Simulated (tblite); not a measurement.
Species: C₅H₁₃OPSSi.
Structure used (GFN2-xTB), in Å, numbered top down from 1:
```xyz
22
C5H13OPSSi angstrom
C      2.726    0.004    0.797
C      1.655    0.697   -0.033
P     -0.016    0.075    0.478
S     -0.481    0.460    2.324
C     -0.156   -1.648   -0.057
Si    -1.988   -2.188   -0.308
C     -1.246    0.952   -0.608
C     -1.126    2.441   -0.670
O     -2.154    0.312   -1.077
H      3.707    0.431    0.596
H      2.504    0.126    1.857
H      2.761   -1.062    0.575
H      1.798    0.523   -1.103
H      1.671    1.774    0.159
H      0.420   -1.781   -0.973
H      0.300   -2.249    0.731
H     -2.302   -2.154   -1.730
H     -2.896   -1.501    0.597
H     -1.945   -3.603    0.103
H     -0.349    2.703   -1.389
H     -0.828    2.817    0.309
H     -2.066    2.892   -0.980
```

All values are computed: GFN2-xTB (tblite) harmonic vibrations without scaling, gas phase. This tight-binding method is rough: wavenumbers can miss measured ones by several per cent, in bad cases by 10 to 20. Modes of hydrogen on silicon can be 10 to 20 % off. One conformer, not necessarily the lowest.

Harmonic wavenumbers (cm⁻¹): 51.7, 64.6, 70.6, 100.7, 122.2, 125.2, 135.3, 170.8, 190.2, 209.5, 239.5, 293.4, 310.9, 329.8, 440.9, 480.0, 524.9, 571.3, 607.3, 661.2, 672.6, 690.7, 727.6, 742.3, 765.3, 816.2, 853.5, 857.3, 957.5, 962.6, 967.9, 999.1, 1010.7, 1062.5, 1100.3, 1120.3, 1211.7, 1234.7, 1355.6, 1401.5, 1407.1, 1424.5, 1432.7, 1438.4, 1489.5, 1491.3, 1723.5, 2188.1, 2323.2, 2347.2, 2939.5, 2942.2, 2962.5, 2963.6, 2994.7, 3006.1, 3016.6, 3022.3, 3030.0, 3035.5.

A = 1143, B = 805.6, C = 685.6 MHz; mass 180.019 u (most abundant isotopes); point group C1, symmetry number 1.

Q: What is the zero-point energy?

A: Half the sum of the wavenumbers: 36194 cm⁻¹ = 432.98 kJ/mol.

Q: Give the ideal-gas entropy at 500 K and 1 bar in the rigid-rotor, harmonic-oscillator model (classical rotation).

A: Translation 184.37, rotation 134.52, vibration 299.50: S = 618.4 J/(mol K).

Q: And Cp and H(500 K) − H(0)?

A: Cp = 295.91 J/(mol K), of which vibrations give 262.65 (their classical limit is 60 R = 498.9); H(500 K) − H(0) = 90.36 kJ/mol without the zero-point energy, 73.73 from vibrations.

Q: What must be added to the electronic energy to get the Gibbs energy at 500 K and 1 bar?

A: ZPE + [H(500 K) − H(0)] − T·S = 432.98 + 90.36 − 309.20 = 214.14 kJ/mol.

Q: How do the functions run with temperature in this model?

A: 
| T (K) | S (J/(mol K)) | Cp (J/(mol K)) | H − H(0) (kJ/mol) | G − H(0) (kJ/mol) | ln q(vib) |
| --- | --- | --- | --- | --- | --- |
| 150 | 371.5 | 135.0 | 12.91 | -42.82 | 4.79 |
| 250 | 452.7 | 187.1 | 29.02 | -84.15 | 8.90 |
| 298.15 | 487.8 | 211.5 | 38.62 | -106.80 | 10.80 |
| 400 | 556.6 | 258.0 | 62.60 | -160.04 | 14.66 |
| 600 | 675.2 | 327.0 | 121.56 | -283.55 | 21.76 |
| 900 | 821.5 | 393.6 | 230.47 | -508.85 | 31.30 |

q(vib) and H(0) count from the zero-point level.

Hindered rotation and anharmonicity are outside this model. Other conformers, if any are populated, would add a mixing term that is left out. The structure is chiral; the term R ln 2 for an equal mix with its mirror image is left out.
